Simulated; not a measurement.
Calculated with an electronic-structure code (gas phase, PBE0-D4/def2-TZVP geometries, no zero-point term in ΔE). CBS: MP2 limit from def2 TZ/QZ plus the TZ coupled-cluster correction, frozen cores. DFT in def2-TZVPP. Elements past krypton have def2 core potentials. For Hf outer-core shells are correlated without core-valence functions, which leaves a few kJ/mol of doubt a bond. Each species was taken in one conformer, which may not be the lowest.

`BB(C)C` + `C[NH][Hf]([Cl])([O]C)[N](C)C` → `C[O][Hf]([Cl])([N](C)C)[N](C)C` + `BBC`  (substitution at a C–B bond)

CCSD(T)/CBS gives +67.5 kJ/mol.

Task: Another level gave +68.2 kJ/mol. Which?
A. RPA@PBE/def2-TZVPP
B. LC-ωPBE/def2-TZVPP
C. MP2/def2-TZVPP
D. ωB97M-V/def2-TZVPP

Result: D. ωB97M-V 68.2, MP2/def2-TZVPP 63.6, LC-ωPBE 73.5, RPA@PBE/def2-TZVPP 57.9 kJ/mol.

Largest T1 diagnostic among the species: 0.014.

Leaving LDA and LC-ωPBE aside and taking each functional with its dispersion term where it has one, the values, not all of them listed here, spread over 6.2 kJ/mol, from BLYP-D4 to r2SCAN0-D4. LDA lies −6.8 kJ/mol from PBE without D4. In def2-TZVPP, CCSD(T) changes the Hartree–Fock value by −7.3 kJ/mol (the triples alone add −2.0 kJ/mol) and MP2 changes it by −6.8 kJ/mol.

CCSD(T)/CBS has its own doubt, a few kJ/mol and more with outer-core shells, so smaller differences from it don't rank the levels.

Wall-clock times of runs on species here: CCSD(T)/def2-TZVPP single point (4 runs), 21 s to 5.7 min each. They ran on 2 to 4 threads of Arm Neoverse V1 or Arm Neoverse V2 (where recorded), plus one NVIDIA H100 GPU for 2 of the runs. Some shared hosts and GPUs; development build.
